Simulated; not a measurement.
Values are calculated unless marked as measured or tabulated.
Minus the highest occupied eigenvalue as an estimate of the ionisation energy, Md60+ to Md79+. The LB94 potential has the -1/r tail that LDA and GGA lack but no energy functional. Level of theory: scalar-relativistic Kohn-Sham, LB94 model potential, spin-polarised, spherical densities, finite nucleus; open shells are filled with parallel spins first (spin-orbit coupling, left out, can overturn this in heavy ions); Fermi nuclear charge, rms radius 5.89 fm (estimated from 0.836 A^(1/3) + 0.57 fm) (a radial shooting solver on a logarithmic mesh with Libxc functionals).

species	configuration	HOMO	-e(HOMO) (eV)	<r> (bohr)	IE, NIST (eV)	kind
Md60+	[Kr] 4d5	4d up	3978.2	0.272	3926	theory
Md61+	[Kr] 4d4	4d up	4063.5	0.270	4109	theory
Md62+	[Kr] 4d3	4d up	4149.3	0.269	4194	theory
Md63+	[Kr] 4d2	4d up	4235.8	0.267	4286	theory
Md64+	[Kr] 4d1	4d up	4322.8	0.266	4371	theory
Md65+	[Kr]	4p	4855.2	0.267	4720	theory
Md66+	[Ar] 3d10 4s2 4p5	4p down	4942.5	0.266	4800	theory
Md67+	[Ar] 3d10 4s2 4p4	4p down	5030.5	0.265	4890	theory
Md68+	[Ar] 3d10 4s2 4p3	4p up	5126.1	0.264	4970	theory
Md69+	[Ar] 3d10 4s2 4p2	4p up	5214.8	0.263	5580	theory
Md70+	[Ar] 3d10 4s2 4p1	4p up	5304.2	0.262	5680	theory
Md71+	[Ar] 3d10 4s2	4s	5988.6	0.247	5930	theory
Md72+	[Ar] 3d10 4s1	4s up	6086.4	0.246	6030	theory
Md73+	[Ar] 3d10	3d	9536.3	0.119	9430	theory
Md74+	[Ar] 3d9	3d down	9728.6	0.118	9620	theory
Md75+	[Ar] 3d8	3d down	9922.0	0.118	9810	theory
Md76+	[Ar] 3d7	3d down	10116.3	0.117	10020	theory
Md77+	[Ar] 3d6	3d down	10311.6	0.116	10220	theory
Md78+	[Ar] 3d5	3d up	10548.5	0.116	10410	theory
Md79+	[Ar] 3d4	3d up	10749.0	0.115	10930	theory

Reference values: NIST Atomic Spectra Database (exp. = measured, semi-emp. = semi-empirical, theory = theoretical value adopted there). Open shells are spherical and high-spin; term and fine-structure splittings are not resolved. Spin-orbit splitting is averaged out at the scalar-relativistic level.

Run times: 20 timed runs behind this needed 0.15 to 0.25 s of wall time each (median 0.18 s), on one thread (processor not recorded).
